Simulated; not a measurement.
`[GeH3][Br]` + `C1=CN1` → `[GeH3][N]1C=C1` + HBr at 700 K and 1 bar (ligand exchange at a Ge–Br bond).

Isolated molecules relaxed with PBE0-D4/def2-TZVP; ΔE leaves out vibrations. CBS: MP2 limit from def2 TZ/QZ plus the TZ coupled-cluster correction, frozen cores. For Br, Ge outer-core shells are correlated without core-valence functions, which leaves a few kJ/mol of doubt a bond. Scalar relativity is left out up to krypton.

```json
{"species": "`[GeH3][Br]`", "CCSD(T)/CBS energy (Eh)": "-4651.26096", "H − E (kJ/mol)": "104.1", "S (J/(mol·K))": "334.4"}
{"species": "`C1=CN1`", "CCSD(T)/CBS energy (Eh)": "-132.46664", "H − E (kJ/mol)": "155.6", "S (J/(mol·K))": "307.6"}
{"species": "`[GeH3][N]1C=C1`", "CCSD(T)/CBS energy (Eh)": "-2209.77329", "H − E (kJ/mol)": "215.9", "S (J/(mol·K))": "426.3"}
{"species": "HBr", "CCSD(T)/CBS energy (Eh)": "-2573.91920", "H − E (kJ/mol)": "36.5", "S (J/(mol·K))": "223.7"}
```

H − E and S are ideal-gas, rigid-rotor, harmonic terms from PBE0-D4/def2-TZVP. 1 Eh = 2625.50 kJ/mol, R = 8.31446 J/(mol·K).

**Question.** By hand: ΔE, ΔH, ΔS and ΔG.

**Answer.** ΔE = (-2209.77329) + (-2573.91920) − (-4651.26096) − (-132.46664) = 0.03511 Eh = 92.2 kJ/mol. Δ(H − E) = 215.9 + 36.5 − 104.1 − 155.6 = -7.3, so ΔH = 84.9 kJ/mol. ΔS = 426.3 + 223.7 − 334.4 − 307.6 = 8.0 J/(mol·K). ΔG = 84.9 − 700 × (8.0)/1000 = 79.3 kJ/mol.

**Question.** By hand: the equilibrium constant, and the temperature at which ΔG would vanish if ΔH and ΔS stayed fixed.

**Answer.** log₁₀ K = −ΔG/(RT ln 10) = -5.9. ΔG = 0 at ΔH/ΔS = 10612 K, far beyond where these terms or the molecules hold.

The number of gas molecules stays the same, so ΔS is small and ΔH decides. A doubt of 5 kJ/mol in ΔE shifts log₁₀ K by 0.4 here. These are equilibria of isolated gas molecules and say nothing of rates. Largest T1 diagnostic: 0.013 (customary marks: 0.02 for closed shells, 0.045 for open ones).

Wall-clock times of runs on species here (2 to 9 atoms): PBE0-D4/def2-TZVP relaxation (4 runs), 2.5 to 22 s each; PBE0-D4/def2-TZVP vibrational analysis (4 runs), 3.5 s to 2.4 min each. They ran on 2 to 4 threads of AMD EPYC 7R13 or Arm Neoverse V2. The hosts were shared, and the program was a development build.
